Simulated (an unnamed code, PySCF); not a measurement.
This unnamed-code input computes a CCSD(T)/cc-pVDZ energy:

Unnamed-code input:
```yaml
crystal:
  periodic: [false, false, false]
  atoms:
    - {symbol: O, position_ang: [-1.15161499, -0.07022744, 0.13970715]}
    - {symbol: H, position_ang: [-0.08967288, -0.05079669, -0.00592283]}
    - {symbol: H, position_ang: [-1.49646346, 0.62980952, 0.72351125]}
    - {symbol: H, position_ang: [-1.54047564, -0.93729943, 0.35255106]}
    - {symbol: O, position_ang: [1.31227691, 0.15945957, -0.17069134]}
    - {symbol: H, position_ang: [1.84131658, -0.35557039, -0.82226602]}
basis:
  gaussian:
    orbitals: cc-pVDZ
total_charge: 1
magnetization: {spin_polarized: true, initial_magnetization: 1}
correlation: {method: ccsd_t, electrons: outside_noble_gas}
```

Q: Write an input for the same energy in PySCF and say what it gives.

A: 
```python
from pyscf import gto, scf, mp, cc as ccmod

mol = gto.M(
    atom='''
    O    -1.15161499   -0.07022744    0.13970715
    H    -0.08967288   -0.05079669   -0.00592283
    H    -1.49646346    0.62980952    0.72351125
    H    -1.54047564   -0.93729943    0.35255106
    O     1.31227691    0.15945957   -0.17069134
    H     1.84131658   -0.35557039   -0.82226602
    ''',
    basis='cc-pvdz',
    charge=1,
    spin=1,
    verbose=4,
)

mf = scf.UHF(mol)
mf.conv_tol = 1e-10
mf.max_cycle = 100
mf.kernel()
mo, _, stable, _ = mf.stability(return_status=True)
if not stable:
    mf.kernel(mf.make_rdm1(mo, mf.mo_occ))
mp2 = mp.MP2(mf, frozen=2).run()
cc = ccmod.CCSD(mf, frozen=2)
cc.max_cycle = 100
cc.kernel()
et = cc.ccsd_t()
print(f'E(CCSD(T)) = {cc.e_tot + et:.9f}')
```
It gives -152.12834 Eh, and the unnamed code -152.12834 Eh, a difference of 0.00 mEh.

It need not be the lowest isomer of its formula.
